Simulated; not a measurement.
A set of 12 reactions (redistribution), with CCSD(T)/CBS values in kJ/mol:

| reaction | ΔE |
| --- | --- |
| `C[O][AlH][SH]` + `SBBCl` → `C[O][AlH][BH]S` + `SBCl` | 43.1 |
| `[CH3][AlH][SnH2][SiH3]` + `[SiH3]N[SiH3]` → `[SiH3][SnH3]` + `[CH3][AlH][N]([SiH3])[SiH3]` | -59.3 |
| `[NH2][SnH]([OH])[Cl]` + `CC[SiH2]F` → `[CH3][SnH]([NH2])[Cl]` + `OC[SiH2]F` | 106.7 |
| `BN=C` + `[NH2][AlH][SiH]([SiH3])Cl` → `C=N[BH][AlH][NH2]` + `[SiH3][SiH2]Cl` | 25.3 |
| `O[SiH]1C[SiH2]O1` + `C[BH][ZnH]` → `C1[SiH2]O[SiH2]1` + `C[BH][Zn][OH]` | 48.9 |
| `[F][Hf]([SH])([SH])[SH]` + `C[O][In]([F])[SH]` → `[F][Hf]([F])([SH])[SH]` + `C[O][In]([SH])[SH]` | -115.5 |
| `O[SiH](O)O` + `C[SiH2]N[SiH2]O` → `O[SiH2]N[Si](O)(O)O` + `C[SiH3]` | -28.2 |
| `C=N[Si](N)(O)F` + `O[Si](F)(Cl)Br` → `N[Si](O)(F)Br` + `C=N[Si](O)(F)Cl` | -9.1 |
| `OP[SiH2][SeH]` + `[OH][Ti]([F])([F])[F]` → `[F][Ti]([F])([F])[SeH]` + `O[SiH2]PO` | 7.8 |
| `C=[CH][AlH][F]` + `[SiH3]CBS` → `C=[CH][AlH][CH2][SiH3]` + `FBS` | 72.4 |
| `C=N[Si](N)(O)F` + `B[SiH2]F` → `N[Si](O)(F)F` + `B[SiH2]N=C` | -14.3 |
| `O[SiH](O)O` + `[SiH3]/C=C\[SiH2]Cl` → `O[SiH](O)/C=C\[SiH2]Cl` + `O[SiH3]` | 19.0 |

Isolated molecules relaxed with PBE0-D4/def2-TZVP; ΔE leaves out vibrations. CCSD(T)/CBS adds triple-zeta CCSD(T) − MP2 to the extrapolated MP2 energy (def2 sets, frozen cores). This one scheme is used for every species. Double bonds are as drawn, so ΔE can hold a change between cis and trans. Functionals use def2-TZVPP. B3LYP here is the variant with VWN-RPA as its local correlation; programs differ in this. Elements past krypton have def2 core potentials. For Br, Hf, In, Se, Sn, Ti outer-core shells are correlated without core-valence functions, which leaves a few kJ/mol of doubt a bond. Scalar relativity is left out up to krypton. One conformer a species, not always the lowest.

(1) Give the mean, mean absolute and largest difference (level minus CCSD(T)/CBS, kJ/mol) for: PBE-D4, r2SCAN-D4, B3LYP-D4, ωB97M-V, B2PLYP, r2SCAN, PBE0, B3LYP, MP2/def2-TZVPP, SCS-MP2/def2-TZVPP, CCSD/def2-TZVPP, MP2/def2-QZVPP, SCS-MP2/def2-QZVPP, CCSD/CBS(def2). (Best estimate.)

The largest T1 diagnostic in the set is 0.023, for `[OH][Ti]([F])([F])[F]` (customary mark 0.02).

CCSD(T)/CBS is a level of theory with its own doubt, and the functionals carry their triple-zeta basis error, so these figures describe this set and don't rank the functionals.

Results:

(1) The program gave:
```csv
level,mean,mean absolute,largest
PBE-D4,-1.2,3.5,-9.9
r2SCAN-D4,-1.6,2.3,-4.8
B3LYP-D4,-0.9,2.2,4.6
ωB97M-V,-1.2,3.7,10.3
B2PLYP,-0.7,1.5,-6.0
r2SCAN,-1.4,2.2,-4.3
PBE0,0.1,3.5,10.8
B3LYP,-0.1,2.6,6.3
MP2/def2-TZVPP,-0.9,1.8,-6.9
SCS-MP2/def2-TZVPP,-0.7,1.7,-7.5
CCSD/def2-TZVPP,-0.5,2.7,7.6
MP2/def2-QZVPP,-0.1,2.0,4.3
SCS-MP2/def2-QZVPP,0.1,1.9,-4.7
CCSD/CBS(def2),1.0,1.5,4.8
```

Wall times of runs on species here (5 to 15 atoms): PBE-D4/def2-TZVPP single point (46 runs), 0.7 to 9.5 s each on 2 to 4 threads, plus one NVIDIA H100 GPU for 4 of the runs; r2SCAN-D4/def2-TZVPP single point (46 runs), 1.1 to 12 s each on 2 to 4 threads, plus one NVIDIA H100 GPU for 4 of the runs; B97M-V/def2-TZVPP single point (35 runs), 1.7 to 15 s each on 2 to 4 threads; MP2/def2-QZVPP single point (39 runs), 4.3 to 43 s each on 2 to 4 threads, plus one NVIDIA H100 GPU for 4 of the runs; CCSD(T)/def2-TZVPP single point (44 runs), 3.9 s to 10 min each on 2 to 4 threads, plus one NVIDIA H100 GPU for 6 of the runs; CCSD(T)/def2-QZVPP single point (4 runs), 17 s to 5.5 min each on 2 threads, plus one NVIDIA H100 GPU for 2 of the runs. They ran on various AMD EPYC, Arm Neoverse and Intel Xeon processors (where recorded). Some hosts and some GPUs were shared with other jobs. The program was a development build.
